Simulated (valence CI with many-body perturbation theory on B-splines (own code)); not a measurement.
# Fl100+: electric-dipole lines

Method: valence CI with perturbative core correlation (CI+MBPT): four valence electrons over a frozen Dirac-Fock core [Ne], radial functions for each j: 11 s, 11 p, 10 d, 8 f, 5 g, 2 h, with the one-electron correlation potential Σ1 (screened to all orders), the two-electron term Σ2, the three-electron term Σ3, Breit, model QED; selected single and double excitations, second order for the rest, scaled by the run's own slope (own B-spline code, finite nucleus).

The last digits are not significant, and no measured levels were compared; by estimate large intervals hold to a few tenths of a per cent, small ones and those within an open d or f shell to about a per cent. Among the levels kept, up to 1000 cm⁻¹ of a level comes from second order outside the variational space, and about a tenth of that is noise between levels of different J, which matters for small intervals. The start configuration was taken from a lighter ion of the sequence.

Lines 51 to 100 of 543 in falling wavelength, among levels below 846.75 Ry, chosen from the strongest by gf and those to the six lowest levels. Wavelengths and rates use the calculated energies. Electric multipoles are in the length gauge, E1 and E2 with the static RPA response of the core. Weak lines are less certain than strong ones. Lines between different terms over intervals too small for the method are left out, as are lines whose strength nearly cancels. Where a level lies close to another of its J and parity, the split of strength between their lines is uncertain. The highest levels of a list are the least certain.

Levels are named by their leading jj configuration (3d3/2^4 stands for four electrons in 3d with j = 3/2), which in mixed levels can hold well under half, so a name can repeat and another be missing. Letters in brackets count levels of one name in rising energy.

```csv
λ vac (Å),Upper,Lower,A (s⁻¹),S (a.u.)
12.67,(3s 3p1/2 3d5/2^2) J=3 [b],(3s 3p1/2 3p3/2 3d5/2) J=2 [c],1.94e+12,1.36e-02
12.67,(3s^2 3d5/2^2) J=4,(3s^2 3p3/2 3d5/2) J=3,5.39e+12,4.87e-02
12.66,(3s 3p1/2 3d3/2 3d5/2) J=4 [b],(3s 3p1/2 3p3/2 3d3/2) J=3 [b],1.82e+12,1.64e-02
12.65,(3s 3p3/2^2 3d5/2) J=3 [a],(3s 3p3/2^3) J=2,1.30e+12,9.09e-03
12.63,(3p1/2^2 3d5/2^2) J=2,(3p1/2^2 3p3/2 3d5/2) J=1,1.06e+12,5.29e-03
12.61,(3p1/2^2 3d3/2 3d5/2) J=4,(3p1/2^2 3p3/2 3d3/2) J=3,1.92e+12,1.71e-02
12.59,(3p1/2^2 3d5/2^2) J=4,(3p1/2^2 3p3/2 3d5/2) J=3,3.17e+12,2.81e-02
12.59,(3s 3p1/2 3d5/2^2) J=2 [b],(3s 3p1/2 3p3/2 3d5/2) J=1 [c],1.09e+12,5.37e-03
12.58,(3s 3p1/2 3d5/2^2) J=4 [a],(3s 3p1/2 3p3/2 3d5/2) J=3 [a],4.34e+12,3.84e-02
12.57,(3s 3p1/2 3p3/2 3d5/2) J=3 [c],(3s 3p1/2 3p3/2^2) J=2 [b],6.54e+11,4.49e-03
12.56,(3s 3p1/2 3d3/2 3d5/2) J=2 [d],(3s 3p1/2 3p3/2 3d3/2) J=1 [d],1.80e+12,8.77e-03
12.55,(3s 3p1/2 3d5/2^2) J=2 [a],(3s 3p1/2 3p3/2 3d5/2) J=1 [a],1.14e+12,5.55e-03
12.54,(3s^2 3p3/2 3d5/2) J=2,(3s^2 3p3/2^2) J=2,2.49e+12,1.21e-02
12.54,(3p1/2^2 3d3/2 3d5/2) J=3,(3p1/2^2 3p3/2 3d3/2) J=2,1.37e+12,9.36e-03
12.54,(3s^2 3d3/2 3d5/2) J=3,(3s^2 3p3/2 3d3/2) J=2,3.46e+12,2.36e-02
12.53,(3s 3p1/2 3d5/2^2) J=5,(3s 3p1/2 3p3/2 3d5/2) J=4 [b],2.74e+12,2.93e-02
12.53,(3s 3p1/2^2 3d5/2) J=2,(3s^2 3p1/2 3d3/2) J=2,3.86e+09,1.88e-05
12.51,(3s 3p1/2 3d3/2 3d5/2) J=3 [b],(3s 3p1/2 3p3/2 3d3/2) J=2 [b],1.66e+12,1.12e-02
12.49,(3s 3p3/2^2 3d5/2) J=1 [b],(3s 3p3/2^3) J=1,4.37e+12,1.26e-02
12.47,(3p1/2^2 3p3/2 3d5/2) J=2,(3p1/2^2 3p3/2^2) J=2,1.72e+12,8.22e-03
12.46,(3s^2 3p1/2 3d5/2) J=2,(3s^2 3p1/2 3p3/2) J=2,4.54e+11,2.17e-03
12.45,(3s 3p1/2 3d3/2 3d5/2) J=3 [d],(3s 3p1/2 3p3/2 3d3/2) J=2 [d],2.11e+12,1.41e-02
12.45,(3p1/2^2 3p3/2 3d5/2) J=4,(3s 3p1/2 3p3/2 3d3/2) J=3 [a],9.78e+11,8.39e-03
12.44,(3s 3p1/2 3p3/2 3d5/2) J=3 [b],(3s 3p1/2 3p3/2^2) J=3,2.64e+12,1.76e-02
12.43,(3s^2 3d5/2^2) J=2,(3s^2 3p3/2 3d5/2) J=3,1.01e+12,4.79e-03
12.42,(3s 3p1/2 3p3/2 3d5/2) J=2 [a],(3s 3p1/2 3p3/2^2) J=2 [a],2.44e+12,1.15e-02
12.41,(3s 3p1/2 3d3/2 3d5/2) J=3 [c],(3s 3p1/2 3p3/2 3d3/2) J=2 [c],3.57e+12,2.36e-02
12.40,(3s 3p1/2^2 3d5/2) J=2,(3s 3p1/2^2 3p3/2) J=1,2.46e+12,1.16e-02
12.39,(3s^2 3p1/2 3d5/2) J=3,(3s^2 3p1/2 3p3/2) J=2,3.50e+12,2.30e-02
12.38,(3p1/2^2 3d3/2 3d5/2) J=2,(3p1/2^2 3p3/2 3d3/2) J=1,1.82e+12,8.54e-03
12.37,(3s 3p1/2 3d5/2^2) J=4 [b],(3s 3p1/2 3p3/2 3d5/2) J=4 [c],1.46e+12,1.23e-02
12.36,(3s 3p1/2 3d5/2^2) J=1 [b],(3s 3p1/2 3p3/2 3d5/2) J=2 [d],2.45e+12,6.86e-03
12.35,(3s^2 3d3/2 3d5/2) J=2,(3s^2 3p3/2 3d3/2) J=2,1.44e+12,6.69e-03
12.35,(3s 3p1/2 3d3/2 3d5/2) J=2 [b],(3s 3p1/2 3p3/2 3d3/2) J=2 [b],1.79e+12,8.31e-03
12.35,(3s 3p1/2 3p3/2 3d5/2) J=2 [d],(3s 3p1/2 3p3/2^2) J=1 [b],4.34e+12,2.02e-02
12.34,(3s 3p1/2 3d5/2^2) J=4 [b],(3s 3p1/2 3p3/2 3d5/2) J=3 [c],7.01e+11,5.85e-03
12.34,(3s^2 3p3/2 3d5/2) J=1,(3s^2 3p3/2^2) J=0,3.79e+12,1.06e-02
12.33,(3s^2 3d3/2 3d5/2) J=2,(3s^2 3p3/2 3d3/2) J=1,2.60e+12,1.20e-02
12.33,(3s 3p1/2 3p3/2 3d5/2) J=4 [b],(3s 3p1/2 3p3/2^2) J=3,2.40e+12,1.99e-02
12.32,(3p1/2^2 3p3/2 3d5/2) J=1,(3p1/2^2 3p3/2^2) J=0,2.23e+12,6.19e-03
12.32,(3s 3p3/2^2 3d5/2) J=2 [a],(3s 3p3/2^3) J=2,4.87e+12,2.25e-02
12.31,(3s 3p1/2 3d3/2 3d5/2) J=2 [a],(3s 3p1/2 3p3/2 3d3/2) J=1 [a],1.88e+12,8.66e-03
12.31,(3s 3p1/2 3d5/2^2) J=3 [b],(3s 3p1/2 3p3/2 3d5/2) J=3 [c],1.01e+12,6.53e-03
12.30,(3s 3p3/2^2 3d5/2) J=3 [b],(3s 3p3/2^3) J=2,1.09e+12,7.02e-03
12.30,(3s 3p1/2 3d5/2^2) J=3 [a],(3s 3p1/2 3p3/2 3d5/2) J=2 [b],9.41e+11,6.05e-03
12.30,(3s^2 3p1/2 3d5/2) J=2,(3s^2 3p1/2 3p3/2) J=1,3.58e+12,1.64e-02
12.29,(3s 3p1/2 3p3/2 3d5/2) J=2 [c],(3s 3p1/2 3p3/2^2) J=1 [a],3.69e+12,1.69e-02
12.28,(3s 3p1/2^2 3d5/2) J=3,(3s 3p1/2^2 3p3/2) J=2,3.35e+12,2.15e-02
12.28,(3s 3p1/2 3d3/2 3d5/2) J=2 [c],(3s 3p1/2 3p3/2 3d3/2) J=1 [c],2.02e+12,9.22e-03
12.25,(3s 3p1/2 3d3/2 3d5/2) J=5,(3s 3p1/2 3p3/2 3d3/2) J=4,3.48e+12,3.48e-02
```

The run behind this took 1.9 min of wall time on one thread of Arm Neoverse V2. The host was shared with other jobs, which can slow a run.
